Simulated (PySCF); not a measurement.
C₂H₁₀O₂Si₂. Atoms are numbered in the order given.

```xyz
16

C      2.2336    -0.4218     1.4912
O      0.9581    -0.0213     1.0437
Si     0.6333     0.6330    -0.4540
O      1.0760    -0.4066    -1.6805
C     -1.2069     0.9386    -0.4276
Si    -2.1953    -0.5454     0.1987
H      2.9340     0.4324     1.5502
H      2.6802    -1.1832     0.8262
H      2.1366    -0.8549     2.4989
H      1.4584     1.8448    -0.6909
H      0.5968    -1.2433    -1.7269
H     -1.4310     1.8086     0.2135
H     -1.5389     1.1935    -1.4487
H     -2.0997    -0.6805     1.6771
H     -3.6349    -0.4258    -0.1808
H     -1.6665    -1.7965    -0.4309
```
Charge 0, spin multiplicity 1.

Geometry optimised at B3LYP-D3(BJ)/def2-SVP. The structure was generated by enumeration; whether it is a known compound was not checked. The values are those of a single conformer.

Computed with PySCF with PBE/def2-TZVP.

ESP charges are fitted to the potential on shells at 1.4 to 2.0 van der Waals radii. Atomic charges (e):

| atom | Mulliken | meta-Löwdin | Löwdin | IAO | ESP fit |
|---|---|---|---|---|---|
| C1 | -0.21 | -0.13 | -0.38 | -0.22 | -0.37 |
| O2 | -0.29 | -0.59 | 0.09 | -0.62 | -0.22 |
| Si3 | 0.44 | 1.13 | 0.00 | 1.27 | 0.69 |
| O4 | -0.48 | -0.73 | -0.10 | -0.78 | -0.65 |
| C5 | -0.38 | -0.71 | -0.50 | -0.87 | -0.72 |
| Si6 | 0.13 | 0.44 | 0.21 | 0.57 | 0.33 |
| H7 | 0.11 | 0.11 | 0.11 | 0.13 | 0.14 |
| H8 | 0.12 | 0.11 | 0.11 | 0.13 | 0.14 |
| H9 | 0.13 | 0.12 | 0.11 | 0.15 | 0.15 |
| H10 | -0.05 | -0.12 | -0.03 | -0.16 | -0.10 |
| H11 | 0.31 | 0.35 | 0.17 | 0.36 | 0.42 |
| H12 | 0.13 | 0.15 | 0.16 | 0.18 | 0.21 |
| H13 | 0.14 | 0.15 | 0.16 | 0.17 | 0.23 |
| H14 | -0.01 | -0.07 | -0.03 | -0.10 | -0.07 |
| H15 | -0.03 | -0.08 | -0.03 | -0.11 | -0.08 |
| H16 | -0.05 | -0.10 | -0.04 | -0.13 | -0.10 |

**Question.** Give the Mayer and Wiberg (Löwdin basis) orders of the bonds. (The exact figures need the calculation; the answer reports its results.)

**Answer.** 
```
bond     Mayer  Wiberg
-------  -----  ------
C1–O2     0.99    1.54
O2–Si3    1.17    1.52
Si3–O4    1.26    1.66
Si3–C5    0.99    1.16
C5–Si6    0.99    1.21
C1–H7     0.97    0.94
C1–H8     0.96    0.94
C1–H9     0.96    0.94
Si3–H10   0.92    0.89
O4–H11    0.88    1.02
C5–H12    0.91    0.83
C5–H13    0.91    0.83
Si6–H14   0.95    0.96
Si6–H15   0.94    0.95
Si6–H16   0.94    0.94
```
